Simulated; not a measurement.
```yaml
crystal:
  periodic: [false, false, false]
  atoms:
    - {symbol: Fe, position_ang: [1.161604, 1.194741, 1.201537]}
    - {symbol: Cl, position_ang: [0.990770, 0.678702, 3.986780]}
    - {symbol: O, position_ang: [1.009930, 0.880020, -1.655642]}
    - {symbol: C, position_ang: [1.566558, -0.670188, -2.415341]}
    - {symbol: C, position_ang: [2.130517, -0.194190, -4.173083]}
    - {symbol: C, position_ang: [2.869584, 1.548206, -3.869206]}
    - {symbol: C, position_ang: [1.623991, 2.291883, -2.635034]}
    - {symbol: H, position_ang: [0.519675, -1.575068, -2.367258]}
    - {symbol: H, position_ang: [2.626860, -1.165276, -1.669108]}
    - {symbol: H, position_ang: [3.039872, -1.100898, -4.692126]}
    - {symbol: H, position_ang: [1.049361, -0.125687, -5.042287]}
    - {symbol: H, position_ang: [4.112899, 1.443181, -3.263736]}
    - {symbol: H, position_ang: [2.999980, 2.310036, -5.017370]}
    - {symbol: H, position_ang: [2.165694, 3.216646, -1.761814]}
    - {symbol: H, position_ang: [0.531439, 2.869902, -3.275579]}
    - {symbol: Cl, position_ang: [3.954730, 1.075698, 0.720941]}
    - {symbol: O, position_ang: [-1.686844, 0.988698, 0.859038]}
    - {symbol: C, position_ang: [-2.440102, 1.513431, -0.704867]}
    - {symbol: C, position_ang: [-4.218144, 2.032670, -0.255074]}
    - {symbol: C, position_ang: [-3.953672, 2.800840, 1.481074]}
    - {symbol: C, position_ang: [-2.691359, 1.601559, 2.253984]}
    - {symbol: H, position_ang: [-2.350978, 0.461898, -1.600977]}
    - {symbol: H, position_ang: [-1.716622, 2.590345, -1.198641]}
    - {symbol: H, position_ang: [-4.753004, 2.915963, -1.178050]}
    - {symbol: H, position_ang: [-5.056563, 0.927803, -0.182706]}
    - {symbol: H, position_ang: [-3.384612, 4.060277, 1.366472]}
    - {symbol: H, position_ang: [-5.113020, 2.907081, 2.229565]}
    - {symbol: H, position_ang: [-1.839630, 2.183768, 3.173937]}
    - {symbol: H, position_ang: [-3.304955, 0.502439, 2.847787]}
    - {symbol: Cl, position_ang: [0.630490, 3.978455, 1.057835]}
    - {symbol: O, position_ang: [0.881167, -1.658447, 1.010690]}
    - {symbol: C, position_ang: [-0.677794, -2.442116, 1.502824]}
    - {symbol: C, position_ang: [-0.202873, -4.210959, 2.030203]}
    - {symbol: C, position_ang: [1.508150, -3.910294, 2.840402]}
    - {symbol: C, position_ang: [2.282948, -2.628225, 1.663065]}
    - {symbol: H, position_ang: [-1.553165, -2.369898, 0.432788]}
    - {symbol: H, position_ang: [-1.208778, -1.729599, 2.569392]}
    - {symbol: H, position_ang: [-1.134942, -4.767594, 2.890031]}
    - {symbol: H, position_ang: [-0.085759, -5.044862, 0.925856]}
    - {symbol: H, position_ang: [1.350701, -3.347695, 4.098099]}
    - {symbol: H, position_ang: [2.278979, -5.053327, 2.962439]}
    - {symbol: H, position_ang: [3.164109, -1.754561, 2.272014]}
    - {symbol: H, position_ang: [2.922796, -3.225355, 0.581157]}
basis:
  gaussian: {orbitals: def2-mTZVP, fitting: {mean_field: def2-universal-jkfit}}
magnetization: {spin_polarized: false, initial_magnetization: 5}
hamiltonian: {xc: {name: PBE}, dispersion: d3bjatm}
scf: {lower_state_search: off}
output: {forces: true}
```

```sh
$ dft run in.yaml --threads 2 --pin off --events-out ev --progress --plain --max-ram 32768MiB --backend cuda --devices 0, --max-vram 18GiB
```

Output, abridged:

```
Functional definition: PBE
2211 factors; integrals over basis functions are off by at most 8.7e-1 eV
mean field evaluation 1: about -90820.5496 eV, gradient 1.3e2 eV
mean field evaluation 2: about -90820.5512 eV, gradient 1.3e2 eV
mean field evaluation 4: about -90428.2313 eV, gradient 3.8e2 eV
mean field evaluation 8: about -90857.0589 eV, gradient 1.3e0 eV
mean field -90857.08891056 eV, -3338.9364323164 hartree, gradient 7.0e-6 eV, S^2 8.750000; 0 other end points of the search recorded, 0 dependent functions left out
reference -90857.08901690 eV, -3338.9364362244 hartree; 101, 96 occupied and 370, 375 virtual orbitals, 2211 factors
Total energy: -90858.41203000 eV, -3338.9850560588 hartree
Atom 0 force     0.659884     0.671825     0.681781 eV/Å
Atom 1 force     0.007562     0.307125    -1.912421 eV/Å
Atom 2 force     1.932496    -0.302850    -2.820144 eV/Å
Atom 3 force     0.567287    -0.015561    -0.071197 eV/Å
Atom 4 force    -0.291195     0.286296     0.148114 eV/Å
Atom 5 force     0.052939    -0.235166     0.502689 eV/Å
Atom 6 force     0.172326     0.119173    -0.249900 eV/Å
Atom 7 force     3.031513     3.043657    -0.116919 eV/Å
Atom 8 force    -3.221538     1.751665    -2.182921 eV/Å
Atom 9 force    -2.690479     2.810522     1.765421 eV/Å
Atom 10 force     3.263705    -0.131502     2.773444 eV/Å
Atom 11 force    -3.927083     0.259731    -1.770856 eV/Å
Atom 12 force    -0.607731    -2.357220     3.514534 eV/Å
Atom 13 force    -1.635965    -3.098643    -2.471044 eV/Å
Atom 14 force     3.196217    -2.017679     1.959155 eV/Å
Atom 15 force    -1.918053    -0.029313     0.283727 eV/Å
Atom 16 force    -2.845531     1.876853    -0.359550 eV/Å
Atom 17 force    -0.083073     0.566013    -0.017932 eV/Å
Atom 18 force     0.158446    -0.286785     0.291931 eV/Å
Atom 19 force     0.493121     0.069278    -0.229538 eV/Å
Atom 20 force    -0.249436     0.174089     0.121240 eV/Å
Atom 21 force    -0.241014     3.048544     3.019869 eV/Å
Atom 22 force    -2.117722    -3.265562     1.747705 eV/Å
Atom 23 force     1.811069    -2.605104     2.861031 eV/Å
Atom 24 force     2.679732     3.341243    -0.140956 eV/Å
Atom 25 force    -1.654497    -3.974642     0.291408 eV/Å
Atom 26 force     3.555058    -0.534152    -2.313686 eV/Å
Atom 27 force    -2.405226    -1.759951    -3.083527 eV/Å
Atom 28 force     1.883087     3.213113    -2.065568 eV/Å
Atom 29 force     0.319457    -1.911367    -0.014919 eV/Å
Atom 30 force    -0.344979    -2.836917     1.883569 eV/Å
Atom 31 force    -0.024651    -0.083759     0.564445 eV/Å
Atom 32 force     0.296188     0.169151    -0.283329 eV/Å
Atom 33 force    -0.240628     0.481084     0.067062 eV/Å
Atom 34 force     0.124776    -0.242088     0.183230 eV/Å
Atom 35 force     2.959761    -0.183586     3.110885 eV/Å
Atom 36 force     1.858079    -2.079861    -3.229431 eV/Å
Atom 37 force     2.882785     1.878337    -2.532041 eV/Å
Atom 38 force    -0.279224     2.667332     3.342652 eV/Å
Atom 39 force     0.423928    -1.635448    -3.969911 eV/Å
Atom 40 force    -2.377168     3.505264    -0.582797 eV/Å
Atom 41 force    -2.970784    -2.481048    -1.849564 eV/Å
Atom 42 force    -2.203436     1.827910     3.154256 eV/Å
Dipole moment:    -1.250750    -1.288138    -1.290672 e Å
Checks for a lower state left out: stability, starts, cluster_reference, orbital_swaps, neighbouring_geometries, increment
```

Run time 15 s (2 threads of AMD EPYC 7R13 on a shared host and a share (18 GiB) of an NVIDIA H100 80GB HBM3).

With spin_polarized false and unpaired electrons the run is restricted open-shell.
